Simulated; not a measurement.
Reactions of C$_{2}$H$_{7}$GeN, SMILES `N=C[CH2][GeH3]`.

Computed with an electronic-structure code on PBE0-D4/def2-TZVP structures; ΔE is electronic, products minus reactants. CCSD(T)/CBS is the MP2 limit (def2-TZVPP, def2-QZVPP) plus CCSD(T) − MP2 in def2-TZVPP, frozen cores. This one scheme is used for every species. Functionals use def2-TZVPP. For Ge outer-core shells are correlated without core-valence functions, which leaves a few kJ/mol of doubt a bond. Scalar relativity is left out up to krypton. Each species was taken in one conformer, which may not be the lowest.

```tsv
reaction	CCSD(T)/CBS(def2) (eV)
`N=C[CH2][GeH3]` → `C=C[NH][GeH3]`	-0.06
`N=C[CH2][GeH3]` + `BO` → `B[O][GeH3]` + `CC=N`	-0.34
`N=C[CH2][GeH3]` + H₂ → `C=N` + `[CH3][GeH3]`	-0.40
`N=C[CH2][GeH3]` + `C=CN[SiH2]Cl` → `C=C[N]([GeH3])[SiH2]Cl` + `CC=N`	?
`N=C[CH2][GeH3]` → `C/N=[CH]\[GeH3]`	?
`N=C[CH2][GeH3]` → `C1[CH2][GeH2][NH]1`	-0.08
`N=C[CH2][GeH3]` + `C=N` → `N=CCC=N` + GeH₄	0.06
`N=C[CH2][GeH3]` → `C[C](=N)[GeH3]`	0.05
```

Problem. Fill in the missing values. (Best estimate.)

Solution. The program gave: `N=C[CH2][GeH3]` + `C=CN[SiH2]Cl` → `C=C[N]([GeH3])[SiH2]Cl` + `CC=N`: -0.26 eV; `N=C[CH2][GeH3]` → `C/N=[CH]\[GeH3]`: +0.51 eV.

Largest T1 diagnostic: 0.014, for `BO`.

Wall-clock times of runs on species here: PBE0-D4/def2-TZVP vibrational analysis (11 runs), 0.15 s to 2.6 min each. They ran on 2 to 4 threads of Arm Neoverse V1 or Intel Xeon 6975P-C (where recorded). Some shared hosts; development build.
